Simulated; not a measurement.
Results of a calculation; reference values are marked as such.
Species: Gd III. Configuration: [Kr] 4d10 4f7 5s1.75 5p6 5d1.25 (fractional occupations, a model configuration). Level of theory: Dirac Kohn-Sham, BLYP, spin-unpolarised, spherical densities, point nucleus; open shells are shared between the two j in proportion to 2j + 1 (a radial shooting solver on a logarithmic mesh with Libxc functionals).

Unscreened Slater integrals over Kohn-Sham orbitals (hartree). Large and small components are both included.

\begin{tabular}{lr}
integral & value \\ \hline
F0(5d5/2,5d5/2) & 0.38016 \\
F2(5d5/2,5d5/2) & 0.19615 \\
F4(5d5/2,5d5/2) & 0.12861 \\
F0(5d5/2,5d3/2) & 0.38403 \\
F2(5d5/2,5d3/2) & 0.19804 \\
G2(5d5/2,5d3/2) & 0.19795 \\
G4(5d5/2,5d3/2) & 0.12980 \\
F0(5d5/2,4f7/2) & 0.48860 \\
F2(5d5/2,4f7/2) & 0.12024 \\
F4(5d5/2,4f7/2) & 0.058755 \\
G1(5d5/2,4f7/2) & 0.059769 \\
G3(5d5/2,4f7/2) & 0.046885 \\
G5(5d5/2,4f7/2) & 0.035332 \\
F0(5d5/2,4f5/2) & 0.48931 \\
F2(5d5/2,4f5/2) & 0.11881 \\
F4(5d5/2,4f5/2) & 0.057717 \\
G1(5d5/2,4f5/2) & 0.057667 \\
G3(5d5/2,4f5/2) & 0.045586 \\
G5(5d5/2,4f5/2) & 0.034432 \\
F0(5d3/2,5d3/2) & 0.38804 \\
F2(5d3/2,5d3/2) & 0.20013 \\
F0(5d3/2,4f7/2) & 0.49782 \\
F2(5d3/2,4f7/2) & 0.12515 \\
G3(5d3/2,4f7/2) & 0.049630 \\
G5(5d3/2,4f7/2) & 0.037328 \\
F0(5d3/2,4f5/2) & 0.49857 \\
F2(5d3/2,4f5/2) & 0.12369 \\
G1(5d3/2,4f5/2) & 0.061585 \\
G3(5d3/2,4f5/2) & 0.048331 \\
F0(4f7/2,4f7/2) & 1.0830 \\
F2(4f7/2,4f7/2) & 0.50723 \\
F4(4f7/2,4f7/2) & 0.31676 \\
F6(4f7/2,4f7/2) & 0.22747 \\
F0(4f7/2,4f5/2) & 1.0900 \\
F2(4f7/2,4f5/2) & 0.51081 \\
F4(4f7/2,4f5/2) & 0.31906 \\
G2(4f7/2,4f5/2) & 0.50970 \\
G4(4f7/2,4f5/2) & 0.31840 \\
G6(4f7/2,4f5/2) & 0.22868 \\
F0(4f5/2,4f5/2) & 1.0971 \\
F2(4f5/2,4f5/2) & 0.51449 \\
F4(4f5/2,4f5/2) & 0.32144 \\
\end{tabular}

Cost: the calculation behind this took 0.18 s (wall time) on one thread (processor not recorded).
